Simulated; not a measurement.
C₃H₇NSi₂ (`[SiH3]C1=C=CN1[SiH3]`). Total charge 0; spin multiplicity 1. Geometry: relaxed with PBE0-D4/def2-TZVP.

```xyz
13

Si   -0.749   -2.065    0.646
C     0.300   -0.576    0.638
C     1.038    0.362    1.284
C     1.957    0.908    0.385
N     0.851    0.311   -0.393
Si   -0.394    1.422   -1.064
H    -1.926   -1.881   -0.244
H    -1.185   -2.257    2.050
H    -0.009   -3.268    0.179
H     2.184    1.962    0.251
H     0.283    2.257   -2.087
H    -1.436    0.585   -1.704
H    -0.912    2.239    0.058
```

Q: What is the dipole moment at r2SCAN/def2-TZVPP? (Estimate.)

A: the program gave: 1.87 D, with components (-1.28, 0.86, -1.05) D in this frame, pointing from negative to positive charge.

Q: And with PBE, B3LYP, ωB97M-V? (Best estimate.)

A: The calculation gave: PBE 1.82 D, B3LYP 1.90 D, ωB97M-V 1.92 D.

Q: Give the Mulliken charges with r2SCAN, PBE, B3LYP in def2-TZVPP. (Estimate.)

A: The calculation gave: 
```
atom  r2SCAN    PBE  B3LYP
 Si1    0.35   0.23   0.30
  C2   -0.17  -0.13  -0.13
  C3   -0.06  -0.03  -0.04
  C4   -0.12  -0.14  -0.14
  N5   -0.07  -0.03  -0.11
 Si6    0.33   0.26   0.33
  H7   -0.07  -0.05  -0.06
  H8   -0.06  -0.04  -0.06
  H9   -0.07  -0.05  -0.06
 H10    0.07   0.08   0.10
 H11   -0.06  -0.04  -0.05
 H12   -0.05  -0.04  -0.04
 H13   -0.03  -0.02  -0.03
```

B3LYP here is the variant with VWN-RPA as its local correlation; programs differ in this.

Wall times of runs on this molecule (13 atoms): PBE0-D4/def2-TZVPP single point, 2.7 s; B97M-V/def2-TZVPP single point, 6 s; wB97M-V/def2-TZVPP single point, 9.5 s; PBE0-D4/def2-TZVP relaxation, 47 s; PBE0-D4/def2-TZVP vibrational analysis, 2.8 min. They ran on 4 threads of Intel Xeon 6975P-C. The hosts were shared, so the times are rough. The program was a development build.
